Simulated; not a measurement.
Geometry optimisation, DFT LDA, scalar-relativistic, plane waves, PAW.

input.yaml

```yaml
crystal:
  lattice:
    - [5.048742, 0.0, 0.0]
    - [2.524371, 4.372339, 0.0]
    - [0.0, 0.0, 16.776426]
  atoms:
    - { symbol: H, position: [0.1666667, 0.1666667, 0.0596075] }
    - { symbol: H, position: [0.6666667, 0.1666667, 0.0596075] }
    - { symbol: H, position: [0.1666667, 0.6666667, 0.0596075] }
    - { symbol: H, position: [0.6666667, 0.6666667, 0.0596075] }
    - { symbol: C, position: [0.1666667, 0.1666667, 0.1251757] }
    - { symbol: C, position: [0.6666667, 0.1666667, 0.1251757] }
    - { symbol: C, position: [0.1666667, 0.6666667, 0.1251757] }
    - { symbol: C, position: [0.6666667, 0.6666667, 0.1251757] }
    - { symbol: C, position: [-0.1666667, 0.3333333, 0.1558905] }
    - { symbol: C, position: [0.3333333, 0.3333333, 0.1558905] }
    - { symbol: C, position: [-0.1666667, 0.8333333, 0.1558905] }
    - { symbol: C, position: [0.3333333, 0.8333333, 0.1558905] }
    - { symbol: C, position: [-0.1666667, 0.3333333, 0.248035] }
    - { symbol: C, position: [0.3333333, 0.3333333, 0.248035] }
    - { symbol: C, position: [-0.1666667, 0.8333333, 0.248035] }
    - { symbol: C, position: [0.3333333, 0.8333333, 0.248035] }
    - { symbol: C, position: [0.0, 0.0, 0.2787498] }
    - { symbol: C, position: [0.5, 0.0, 0.2787498] }
    - { symbol: C, position: [0.0, 0.5, 0.2787498] }
    - { symbol: C, position: [0.5, 0.5, 0.2787498] }
    - { symbol: H, position: [0.5, 0.0, 0.344318] }
    - { symbol: H, position: [0.0, 0.5, 0.344318] }
    - { symbol: H, position: [0.5, 0.5, 0.344318] }
basis:
  ecutwfc: 420.0
kpoints:
  mp_grid: { grid: [3, 3, 1] }
hamiltonian:
  xc: lda
  pseudopotentials: { kind: paw, paw: { folder: soft_1 } }
scf:
  occupations: { method: fermi_dirac, width: 0.02 }
  lower_state_search: "off"
relax:
  f_tol: 0.08
  max_steps: 25
  adjacent_minimum: "off"
  constraints: [{ sites: [0, 1, 2, 3, 4, 5, 6, 7, 8, 9, 10, 11] }]
```

Launched with:

```bash
$ dft run input.yaml --threads 1 --pin off --max-ram 3072MiB --backend cpu --events-out ev --progress --plain --runs-dir out
```

**Question.** Where does it end, and by what steps?

**Answer.** The run converged. Limits of this set-up: thin slab, slab without dipole correction, odd electron count without spin, PAW files made for another functional. After 3 steps the energy has fallen by 0.446 eV; C17 moved furthest, 0.16 Å.

| step | energy less start (eV) | largest force component (eV/Å) | accepted |
| --- | --- | --- | --- |
| 0 | 0.0000 | 4.111 | yes |
| 1 | -0.4057 | 0.979 | yes |
| 2 | -0.4411 | 0.292 | yes |
| 3 | -0.4459 | 0.031 | yes |

```xyz
23
Lattice="5.0487 0.0000 0.0000 2.5244 4.3723 0.0000 0.0000 0.0000 16.7764" Properties=species:S:1:pos:R:3
H 1.262 0.729 1.000
H 3.787 0.729 1.000
H 2.524 2.915 1.000
H 5.049 2.915 1.000
C 1.262 0.729 2.100
C 3.787 0.729 2.100
C 2.524 2.915 2.100
C 5.049 2.915 2.100
C 0.000 1.457 2.615
C 2.524 1.457 2.615
C 1.262 3.644 2.615
C 3.787 3.644 2.615
C 0.000 1.450 4.174
C 2.524 1.457 4.153
C 1.268 3.647 4.174
C 3.780 3.647 4.174
C 0.000 0.000 4.515
C 2.524 0.007 4.643
C 1.269 2.182 4.643
C 3.780 2.182 4.643
H 2.524 0.017 5.751
H 1.276 2.178 5.751
H 3.772 2.178 5.751
```

Whether the end is a true minimum wasn't checked by a vibrational analysis.

Run time: 27 s on 1 thread of Arm Neoverse V1, with other jobs on the host, peak memory 0.41 GiB.
